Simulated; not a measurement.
Ideal-gas functions of `[SiH3][SiH](Cl)Br` at 800 K and 1 bar, from a frequency run at PBE0-D4/def2-TZVP.

Molar mass 175.56 g/mol, point group C1 (symmetry number 1), electronic degeneracy 1, moments of inertia 238.016, 388.754, 587.132 u Å². Harmonic wavenumbers (cm⁻¹, unscaled): 89, 105, 129, 163, 361, 461, 507, 515, 565, 746, 771, 870, 930, 932, 2222, 2238, 2239, 2247.

Use S(trans) = R[1.5 ln M + 2.5 ln T − 1.1517]; rotational temperatures θ = 24.2544 K / I; S(rot) = R[ln(√π/σ · √(T³/θAθBθC)) + 1.5]; for each mode x = 1.438777 ν̃/T, S = R[x/(eˣ − 1) − ln(1 − e⁻ˣ)] and H = RT x/(eˣ − 1); 1 cm⁻¹ = 0.0119627 kJ/mol; R = 8.31446 J/(mol·K).

Q: By hand: the entropy, in J/(mol·K).

A: Translation 193.8. Rotation: θ = 0.1019, 0.0624, 0.0413 K, giving 134.9. Vibration, mode by mode: 23.56, 22.19, 20.48, 18.55, 12.05, 10.11, 9.36, 9.24, 8.53, 6.47, 6.23, 5.39, 4.94, 4.93, 0.78, 0.76, 0.76, 0.75, in all 165.1. Electronic 0.0. Sum 493.8 J/(mol·K).

Q: By hand: H − E and G − E in kJ/mol, counted from the electronic energy.

A: Zero-point energy ½ × 16090 × 0.0119627 = 96.2; thermal vibration 60.8; translation, rotation and pV give 4 RT = 26.6. H − E = 183.6 kJ/mol, and G − E = 183.6 − 800 × 493.8/1000 = -211.4 kJ/mol.

Vibration gives 33 % of the entropy, 66.2 J/(mol·K) of it from the modes under 150 cm⁻¹: soft modes count most, and the harmonic formula is weakest for them. The sum counts one conformer and one mirror image; others add a mixing term.

Wall times of runs on this molecule (8 atoms): PBE0-D4/def2-TZVP relaxation, 23 s; PBE0-D4/def2-TZVP vibrational analysis, 1.9 min. They ran on 4 threads of Arm Neoverse V2. The hosts were shared with other jobs. The program was a development build.
